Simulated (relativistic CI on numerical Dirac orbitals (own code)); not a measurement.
## Slater and spin-orbit integrals, Md32+

Computed by Dirac-Coulomb-Breit CI, KLI orbitals optimised for each configuration, model QED (radiative potential, 1s self-energy scaled to tabulated hydrogen-like ionisation energies), unscaled Slater integrals (own radial code, finite nucleus).

Slater integrals F^k, G^k are unscaled and averaged over j, outside the closed core [Kr] 4d10 4f14; ζ comes from projecting the Hamiltonian with its Breit term on Σ l·s of the shell.

- 5s2 5p6 5d: ζ(5d) = 69188 cm⁻¹; <r>(5d) = 0.6243, <r^2>(5d) = 0.4381 (bohr units).
- 5s2 5p6 5f: ζ(5f) = 11925 cm⁻¹; <r>(5f) = 0.6652, <r^2>(5f) = 0.5016 (bohr units).
- 5s2 5p5 5d2: ζ(5p) = 670340, F^2(5d,5d) = 166440, F^4(5d,5d) = 115430, F^2(5p,5d) = 171580, G^1(5p,5d) = 212320, G^3(5p,5d) = 135960, ζ(5d) = 69422 cm⁻¹; <r>(5p) = 0.5749, <r^2>(5p) = 0.3703, <r>(5d) = 0.6239, <r^2>(5d) = 0.4376 (bohr units).

**Question.** Give the Racah parameters of the d shell in 5s2 5p5 5d2.

**Answer.** B = F²/49 − 5F⁴/441 = 2088 cm⁻¹ and C = 35F⁴/441 = 9161 cm⁻¹.

Averages of the first 10 configurations, taken without configuration mixing, which lowers the lowest level and can move excited configurations by several eV; other configurations of the list can lie among them:

| Configuration | Parity | States | Average energy above the lowest level (eV) |
| --- | --- | --- | --- |
| 5s2 5p6 5d | even | 10 | 14.3 |
| 5s2 5p6 5f | odd | 14 | 193.5 |
| 5s2 5p5 5d2 | odd | 270 | 201.4 |
| 5s2 5p6 5g | even | 18 | 351.4 |
| 5s2 5p6 6s | even | 2 | 226.4 |
| 5s 5p6 5d2 | even | 90 | 379.3 |
| 5s2 5p5 5d 5f | even | 840 | 379.0 |
| 5s2 5p6 6p | odd | 6 | 303.6 |
| 5s2 5p5 5d 5g | odd | 1080 | 537.2 |
| 5s 5p6 5d 5f | odd | 280 | 557.4 |

Cost: the run behind this took 3 s of wall time on one thread of Arm Neoverse N1. The host was shared with other jobs.
